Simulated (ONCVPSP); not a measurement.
# Configuration tests for Ac (Z = 89) (ONCV)

actinium (Ac), optimised norm-conserving Vanderbilt (ONCV), made with ONCVPSP 4.0.1 (LDA (Perdew-Zunger), scalar-relativistic). Core [Xe] 4f14 5d10, reference 6s2 6p6 6d1 7s2. Waves: 6s+7s: rc 2.40 bohr, ncon 5, nbas 10, qcut 4.1 1/bohr, 2 projectors; 6p: rc 2.30 bohr, ncon 4, nbas 7, qcut 3.8 1/bohr, 1 projector; 6d: rc 4.00 bohr, ncon 3, nbas 7, qcut 3.7 1/bohr, 2 projectors, debl 2.9 Ha; f scattering state at 0.42 Ha: rc 4.15 bohr, ncon 3, nbas 8, qcut 2.4 1/bohr, 1 projector. Local part: polynomial inside 1.55 bohr (lpopt 5, dvloc0 0 Ha). Core correction: Teter function, fcfact 4, rcfact 1.25.

In the f channel the program set the typed energies aside and used -0.004 Ha.

Energies are relative to the spin-unpolarised reference configuration 6s2 6p6 6d1 7s2; without spin polarisation the order of configurations can differ from experiment. Not all tests gave a result: 1 of 4 tests not solved or not reliable.

```
valence configuration  charge  ΔE all-electron (eV)  error AE − PS (meV)
      6s2 6p6 6d1 7s1      +1                 6.459                 -2.4
      6s2 6p6 6d1 7s0      +2                17.986                 -7.7
      6s2 6p6 6d2 7s0      +1                 7.828                  -14
```

Note: ghosts flagged at negative energy: s at -22.5 eV, p at -4.5 eV; GHOST(+) flagged for f at 19.7 eV, d at 121.7 eV. A true bound ghost makes a file unfit for plane-wave use.

Timing: the ONCVPSP run behind this took 4.7 s of wall time on one thread (processor not recorded).
